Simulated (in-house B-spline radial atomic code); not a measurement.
Whole-atom quantities along the 61-electron series, configuration [Kr] 4d10 4f14 5s1. Computed with a B-spline radial code for spherical atoms: non-relativistic Hartree-Fock, average of the configuration, point nuclei.

For ions that NIST doesn't list, the configuration is carried over from the isoelectronic series.

This level leaves out relativity, spin-orbit splitting included, which matters for heavy ions.

| ion | Z | E/Z² (Eh) | Σ<r²> (bohr²) | n(0)/Z³ (bohr⁻³) | Lamb diamagnetic shielding (ppm) | repulsion over attraction |
| --- | --- | --- | --- | --- | --- | --- |
| Po23+ | 84 | -2.901 | 7.4352 | 0.71903 | 10011.5 | 0.13588 |
| At24+ | 85 | -2.9118 | 7.1255 | 0.71934 | 10154.9 | 0.13474 |
| Rn25+ | 86 | ? | ? | ? | ? | ? |
| Fr26+ | 87 | -2.9328 | 6.5656 | 0.71996 | 10441.5 | 0.13249 |
| Ra27+ | 88 | -2.943 | 6.3118 | 0.72025 | 10584.8 | 0.13139 |
| Ac28+ | 89 | -2.953 | 6.0733 | 0.72055 | 10728 | 0.13029 |
| Th29+ | 90 | -2.9629 | 5.849 | 0.72083 | 10871.2 | 0.12921 |
| Pa30+ | 91 | -2.9725 | 5.6376 | 0.72112 | 11014.4 | 0.12813 |
| U31+ | 92 | -2.9821 | 5.4381 | 0.7214 | 11157.5 | 0.12708 |
| Np32+ | 93 | -2.9914 | 5.2495 | 0.72167 | 11300.7 | 0.12603 |
| Pu33+ | 94 | -3.0006 | 5.0711 | 0.72194 | 11443.8 | 0.125 |
| Am34+ | 95 | -3.0097 | 4.902 | 0.7222 | 11586.8 | 0.12398 |
| Cm35+ | 96 | ? | ? | ? | ? | ? |
| Bk36+ | 97 | -3.0273 | 4.5894 | 0.72272 | 11873 | 0.12197 |
| Cf37+ | 98 | -3.0359 | 4.4446 | 0.72297 | 12016 | 0.12099 |
| Es38+ | 99 | -3.0444 | 4.3069 | 0.72322 | 12159 | 0.12002 |
| Fm39+ | 100 | -3.0527 | 4.1757 | 0.72346 | 12302 | 0.11907 |
| Md40+ | 101 | -3.0609 | 4.0506 | 0.7237 | 12445 | 0.11812 |
| No41+ | 102 | ? | ? | ? | ? | ? |
| Lr42+ | 103 | -3.0768 | 3.8173 | 0.72417 | 12731 | 0.11627 |
| Rf43+ | 104 | -3.0846 | 3.7084 | 0.7244 | 12873.9 | 0.11536 |
| Db44+ | 105 | -3.0923 | 3.6043 | 0.72462 | 13016.9 | 0.11447 |
| Sg45+ | 106 | -3.0999 | 3.5045 | 0.72485 | 13159.8 | 0.11358 |

(1) Fill in the row of Rn25+.

(2) Fill in the row of Cm35+.

(3) Fill in the row of No41+.

(4) With what power of Z does the column «Σ<r²> (bohr²)» change over this range?

Results:

(1) E/Z² (Eh): -2.9224; Σ<r²> (bohr²): 6.8363; n(0)/Z³ (bohr⁻³): 0.71965; Lamb diamagnetic shielding (ppm): 10298.2; repulsion over attraction: 0.13361.

(2) E/Z² (Eh): -3.0186; Σ<r²> (bohr²): 4.7417; n(0)/Z³ (bohr⁻³): 0.72246; Lamb diamagnetic shielding (ppm): 11729.9; repulsion over attraction: 0.12297.

(3) E/Z² (Eh): -3.0689; Σ<r²> (bohr²): 3.9313; n(0)/Z³ (bohr⁻³): 0.72394; Lamb diamagnetic shielding (ppm): 12588; repulsion over attraction: 0.11719.

(4) A fit of the logarithm of its size against log Z from Z = 84 to 106 has slope -3.22. Unscreened non-relativistic hydrogenic orbitals would give -2.

Timing: 23 timed runs behind this took 0.06 to 0.11 s of wall time each (median 0.1 s), on one thread (processor not recorded).
